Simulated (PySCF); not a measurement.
CH8O3Si2, SMILES C[Si](O)(O)[SiH2]O. Atoms are numbered in the order given.

```xyz
14

C      2.2237     0.4598     0.8257
Si     0.5701    -0.2928     0.3759
O     -0.4399    -0.0781     1.6942
O      0.7430    -1.9019    -0.0639
Si    -0.6960     0.6842    -1.3338
O     -2.1814     0.6486    -0.5125
H      2.1219     1.5396     1.0200
H      2.9639     0.3162     0.0223
H      2.6211    -0.0063     1.7439
H     -1.3649     0.0326     1.4071
H      1.1589    -2.4780     0.5945
H     -0.7749    -0.0611    -2.6247
H     -0.3147     2.0906    -1.6739
H     -2.9639     0.9781    -0.9762
```

The structure is a stationary point at TPSSh-D3(BJ)/def2-SVP. This is a generated structure with no PubChem entry under its InChIKey; it may be hypothetical. One conformer was computed; it need not be the lowest.

Method: PySCF with M06-2X/def2-TZVP.

ESP charges are fitted to the potential on shells at 1.4 to 2.0 van der Waals radii. Atomic charges (e):

| atom | IAO | Löwdin | ESP fit | meta-Löwdin | Mulliken |
|---|---|---|---|---|---|
| C1 | -0.76 | -0.45 | -0.92 | -0.62 | -0.58 |
| Si2 | 1.25 | -0.06 | 1.01 | 1.13 | 0.59 |
| O3 | -0.83 | -0.13 | -0.72 | -0.77 | -0.56 |
| O4 | -0.81 | -0.14 | -0.80 | -0.77 | -0.56 |
| Si5 | 0.69 | 0.11 | 0.28 | 0.59 | 0.28 |
| O6 | -0.82 | -0.19 | -0.74 | -0.78 | -0.62 |
| H7 | 0.16 | 0.14 | 0.22 | 0.13 | 0.16 |
| H8 | 0.16 | 0.13 | 0.20 | 0.13 | 0.16 |
| H9 | 0.16 | 0.13 | 0.25 | 0.13 | 0.16 |
| H10 | 0.37 | 0.19 | 0.43 | 0.36 | 0.36 |
| H11 | 0.36 | 0.18 | 0.46 | 0.35 | 0.33 |
| H12 | -0.14 | -0.04 | -0.06 | -0.11 | -0.03 |
| H13 | -0.15 | -0.05 | -0.09 | -0.12 | -0.04 |
| H14 | 0.37 | 0.18 | 0.48 | 0.35 | 0.34 |

### Question
Give the Mayer and Wiberg (Löwdin basis) orders of the bonds. (Estimate from the structure and the level; the computed values follow.)

### Answer

```json
[
 {"bond": "C1–Si2", "Mayer": "0.97", "Wiberg": "1.19"},
 {"bond": "Si2–O3", "Mayer": "1.17", "Wiberg": "1.62"},
 {"bond": "Si2–O4", "Mayer": "1.17", "Wiberg": "1.62"},
 {"bond": "Si2–Si5", "Mayer": "0.93", "Wiberg": "0.97"},
 {"bond": "Si5–O6", "Mayer": "1.05", "Wiberg": "1.59"},
 {"bond": "C1–H7", "Mayer": "0.94", "Wiberg": "0.90"},
 {"bond": "C1–H8", "Mayer": "0.94", "Wiberg": "0.90"},
 {"bond": "C1–H9", "Mayer": "0.94", "Wiberg": "0.90"},
 {"bond": "O3–H10", "Mayer": "0.85", "Wiberg": "0.99"},
 {"bond": "O4–H11", "Mayer": "0.87", "Wiberg": "1.02"},
 {"bond": "Si5–H12", "Mayer": "0.94", "Wiberg": "0.95"},
 {"bond": "Si5–H13", "Mayer": "0.94", "Wiberg": "0.95"},
 {"bond": "O6–H14", "Mayer": "0.87", "Wiberg": "1.03"}
]
```
